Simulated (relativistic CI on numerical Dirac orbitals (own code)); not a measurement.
## Lv102+: sensitivity of the levels to the model

Base calculation: Dirac-Coulomb-Breit CI, orbitals from a KLI potential per configuration, QED by a radiative potential, unscaled Slater integrals.

CI space (outside the closed core [Ne]): 3s2 3p2, 3s2 3p 3d, 3s 3p3, 3s2 3d2, 3p4, 3s 3p2 3d, 3p2 3d2, 3s 3p 3d2, 3p3 3d, 3s2 3d 4s, 3s2 3p 4s, 3s2 3d 4p, 3s2 3p 4p, 3s 3p 3d 4s, 3s2 3p 4d, 3s2 3p 4f, 3p3 4s, 3s 3p 3d 4p, 3s 3p2 4s, 3p3 4p, 3s2 4s2, 3p2 3d 4s, 3s 3p2 4p, 3s2 3p 5s, 3s2 4s 4p, 3p2 3d 4p, 3s 3p2 4d, 3s2 3p 5p, 3s 3p2 4f, 3s2 3p 5d, 3s2 4p2, 3s2 3p 5f, 3s2 3p 5g, 3s 3p 4s2, 3s2 3p 6s, 3s 3p 4s 4p. Levels of other configurations are missing.

The lowest level and the first level of each name with at least 55 % of one term (blank where a level has no safe partner in the second run):

```
          Level  Base (eV)  Shift (eV)
   3s2 3p2 3P_0       0.00        0.00
   3s2 3p2 3P_1    3673.92       -0.02
   3s2 3p2 1D_2    3686.53       -0.02
3s2 3p 3d 3F°_2    4059.74       -1.41
   3s2 3p2 3P_2    7382.37       -0.03
   3s2 3p2 1S_0    7418.90       -0.04
   3s 3p3 3D°_3    7694.00       +0.08
   3s 3p3 3P°_0    7708.57       -0.16
3s2 3p 3d 3P°_0    7830.96       -1.09
 3s 3p2 3d 5D_0    8033.98       -1.17
3s2 3p 3d 3F°_4    8404.53       -1.37
3s2 3p 3d 3D°_3    8456.12       -1.38
3s2 3p 3d 1P°_1    8478.19       -1.38
 3s 3p2 3d 3G_5    8711.59       -1.19
```

At this charge energies of transitions that change n are usually good to better than 1 %, and those within a shell (Δn = 0) to a few per cent.

Q: One thing was changed in a second run, which moved the levels as shown. Which?
A. Breit term removed
B. one mean potential for all configurations
C. QED terms removed
D. configuration mixing switched off

A: B. One mean potential for all configurations. One potential for all configurations removes the relaxation of the orbitals, which moves whole configurations and changes the integrals a little.

LS names give the leading component of a level, which can be under half, so a name can repeat, a term be missing and a line seem to break the LS rules.

Timing: of two timed runs behind this, the shorter needed 3.3 s of wall time and the longer 4.1 s, on one thread (processor not recorded).
